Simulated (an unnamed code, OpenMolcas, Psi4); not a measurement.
## Computed against measured: atomisation enthalpy at 298 K

6 molecules holding an element from Na to Cl; the atomisation enthalpy at 298 K in kJ/mol, computed less measured. Shapes, held fixed at every level: PBE0-D4/def2-TZVP. Flexible molecules stand in one conformer, not always the lowest. Thermal terms are harmonic and unscaled (PBE0-D4/def2-TZVP); the spin-orbit lowering of the free atoms is taken from their spectra. Programs: unnamed code, OpenMolcas 26.06, Psi4 1.11. A level may come from different programs for different species; with the same settings they agree closely. Measured values: Active Thermochemical Tables, CRC Handbook of Chemistry and Physics, NIST-JANAF tables.

Levels: A = HF/6-31G* (spherical functions); B = BCCD(T)/6-31G* (spherical functions); C = CCSD(T)/def2-SVP.

```csv
molecule,from tabulated heats,A,B,C
HCl (hydrogen chloride),431,-151,-75,-37
H2S (hydrogen sulfide),733,-257,-125,-61
"C2H4Cl2 (1,2-dichloroethane)",2678,-765,-254,-158
Si(CH3)F3,3292,-836,-234,-216
C4H9Cl (1-chlorobutane),5105,-1311,-448,-217
C4H10S (diethyl sulfide),5408,-1431,-498,-252
```

Question: Sum up the errors.

Answer: 
| level | kind | mean error | mean absolute error | worst case |
| --- | --- | --- | --- | --- |
| HF/6-31G* (spherical functions) | Hartree–Fock | -791.8 | 791.8 | C4H10S |
| BCCD(T)/6-31G* (spherical functions) | coupled cluster or CI | -272.3 | 272.3 | C4H10S |
| CCSD(T)/def2-SVP | coupled cluster or CI | -156.8 | 156.8 | C4H10S |

On this set CCSD(T)/def2-SVP has the smallest mean absolute error and HF/6-31G* (spherical functions) the largest. HF/6-31G* (spherical functions) is too low in 6 of 6; BCCD(T)/6-31G* (spherical functions) is too low in 6 of 6; CCSD(T)/def2-SVP is too low in 6 of 6. The heats of C4H9Cl come from older tables and can be uncertain by 10 kJ/mol or more. The tabulated value of Si(CH3)F3 is in doubt (older tables, estimates, or at odds with other calculations) and kept here. Over the 5 molecules whose values aren't doubted the mean absolute errors are A 783.0; B 280.0; C 145.0. For HF/6-31G* (spherical functions) and BCCD(T)/6-31G* (spherical functions) and CCSD(T)/def2-SVP the error grows with the size of the molecule. Hartree–Fock lacks correlation and underbinds. Correlated wave functions converge slowly with the basis. The set is small.

Timing: 77 timed runs behind this, on 1 to 4 threads of various AMD EPYC, Arm Neoverse and Intel Xeon processors (where recorded). Of these: CCSD(T)/def2-SVP single point in the unnamed code (6 runs, 2 to 15 atoms), 0.1 to 8 s each on 2 to 4 threads; PBE0-D4/def2-TZVP vibrational analysis in the unnamed code (6 runs, 2 to 15 atoms), 1.5 s to 3.5 min each on 2 to 4 threads. The times give a sense of scale. Some hosts were shared, so the times are rough. The unnamed code was a development build.
